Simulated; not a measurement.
The numbers below are computed, except where a source is named.
The nuclear charge of the californium ion Cf+ is varied continuously with 97 electrons held in [Rn] 5f10 7s1. Code: a radial shooting solver on a logarithmic mesh with Libxc functionals. Model: scalar-relativistic Kohn-Sham, PBEsol, spin-polarised, spherical densities, point nucleus; open shells are filled with parallel spins first (spin-orbit coupling, left out, can overturn this in heavy ions). By the Hellmann-Feynman theorem dE/dZ = E(electron-nucleus)/Z, the electronic potential at the nucleus. The scalar-relativistic energy here is not variational (the density holds large components alone), so the two differ by a part that grows with Z.

\begin{tabular}{lrrrrr}
Z & E (hartree) & E(electron-nucleus)/Z (hartree) & HOMO & e(HOMO) (eV) & <r> HOMO (bohr) \\ \hline
97.2 & -32242.1760 & -850.052 & 5f & -0.370 & 1.378 \\
97.3 & -32328.5636 & -851.626 & 5f & -1.301 & 1.336 \\
97.4 & -32415.1147 & -853.201 & 5f & -2.315 & 1.308 \\
97.5 & -32501.8295 & -854.776 & 5f & -3.387 & 1.286 \\
97.6 & -32588.7080 & -856.352 & 5f & -4.508 & 1.267 \\
97.7 & -32675.7505 & -857.930 & 5f & -5.673 & 1.250 \\
97.8 & -32762.9570 & -859.510 & 5f & -6.877 & 1.234 \\
97.9 & -32850.3279 & -861.091 & 5f & -8.117 & 1.220 \\
98 & -32937.8633 & -862.674 & 5f & -9.391 & 1.207 \\
98.1 & -33025.5634 & -864.260 & 7s & -10.548 & 3.467 \\
98.2 & -33113.4285 & -865.847 & 7s & -11.309 & 3.420 \\
98.3 & -33201.4589 & -867.436 & 7s & -12.085 & 3.374 \\
98.4 & -33289.6547 & -869.028 & 7s & -12.876 & 3.330 \\
98.5 & -33378.0162 & -870.621 & 7s & -13.680 & 3.288 \\
98.6 & -33466.5437 & -872.217 & 7s & -14.498 & 3.248 \\
98.7 & -33555.2374 & -873.815 & 7s & -15.330 & 3.209 \\
98.8 & -33644.0977 & -875.416 & 7s & -16.174 & 3.172 \\
98.9 & -33733.1247 & -877.019 & 7s & -17.031 & 3.137 \\
99 & -33822.3188 & -878.625 & 7s & -17.901 & 3.102 \\
\end{tabular}

The central difference of E at Z = 98 is -876.178 hartree, to compare with the third column; the second derivative is -16.5 hartree. No converged solution with all levels bound was reached at Z = 97, 97.1.

Cost: 21 timed runs behind this (2 unconverged or failed) lasted 0.33 to 4.4 s of wall time each (median 0.35 s), on one thread (processor not recorded).
